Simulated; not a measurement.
`C[NH][GeH]([F])[Cl]` + `O[SiH3]` → `[F][GeH]([Cl])[O][SiH3]` + CH₃NH₂ at 500 K and 1 bar (ligand exchange at a Ge–N bond).

Calculated with an electronic-structure code (gas phase, PBE0-D4/def2-TZVP geometries, no zero-point term in ΔE). CCSD(T)/CBS adds triple-zeta CCSD(T) − MP2 to the extrapolated MP2 energy (def2 sets, frozen cores). For Ge outer-core shells are correlated without core-valence functions, which leaves a few kJ/mol of doubt a bond. Scalar relativity is left out up to krypton. One conformer a species, not always the lowest.

```json
{"species": "`C[NH][GeH]([F])[Cl]`", "CCSD(T)/CBS energy (Eh)": "-2731.53480", "H − E (kJ/mol)": "221.8", "S (J/(mol·K))": "432.6"}
{"species": "`O[SiH3]`", "CCSD(T)/CBS energy (Eh)": "-366.69042", "H − E (kJ/mol)": "127.4", "S (J/(mol·K))": "292.9"}
{"species": "`[F][GeH]([Cl])[O][SiH3]`", "CCSD(T)/CBS energy (Eh)": "-3002.48481", "H − E (kJ/mol)": "159.6", "S (J/(mol·K))": "465.0"}
{"species": "CH₃NH₂", "CCSD(T)/CBS energy (Eh)": "-95.75281", "H − E (kJ/mol)": "191.8", "S (J/(mol·K))": "270.3"}
```

H − E and S are ideal-gas, rigid-rotor, harmonic terms from PBE0-D4/def2-TZVP, for one conformer and one mirror image of each species. 1 Eh = 2625.50 kJ/mol, R = 8.31446 J/(mol·K).

By hand: ΔE, ΔH, ΔS and ΔG.

ΔE = (-3002.48481) + (-95.75281) − (-2731.53480) − (-366.69042) = -0.01240 Eh = -32.6 kJ/mol. Δ(H − E) = 159.6 + 191.8 − 221.8 − 127.4 = 2.2, so ΔH = -30.4 kJ/mol. ΔS = 465.0 + 270.3 − 432.6 − 292.9 = 9.8 J/(mol·K). ΔG = -30.4 − 500 × (9.8)/1000 = -35.3 kJ/mol.

By hand: the equilibrium constant, and the temperature at which ΔG would vanish if ΔH and ΔS stayed fixed.

log₁₀ K = −ΔG/(RT ln 10) = 3.7. ΔH and −TΔS have one sign here, so there is no such temperature.

The number of gas molecules stays the same, so ΔS is small and ΔH decides. A doubt of 5 kJ/mol in ΔE shifts log₁₀ K by 0.5 here. Other conformers and mirror images would add mixing entropy, several J/(mol·K) or more a flexible species. Modes under 60 cm⁻¹, often nearly free rotors, make the harmonic entropy too high. These are equilibria of isolated gas molecules and say nothing of rates. Largest T1 diagnostic: 0.012 (customary marks: 0.02 for closed shells, 0.045 for open ones).

ΔS is within the doubt of such terms, so its sign, and with it that verdict, could turn.

Wall times of runs on species here (6 to 10 atoms): PBE0-D4/def2-TZVP relaxation (4 runs), 4.4 to 32 s each on 2 to 4 threads, plus one NVIDIA H100 GPU for one of the runs; PBE0-D4/def2-TZVP vibrational analysis (4 runs), 22 s to 2.5 min each on 2 to 4 threads, plus one NVIDIA H100 GPU for one of the runs. They ran on AMD EPYC 7R13 or Arm Neoverse V1 (where recorded). Some hosts and some GPUs were shared with other jobs. The program was a development build.
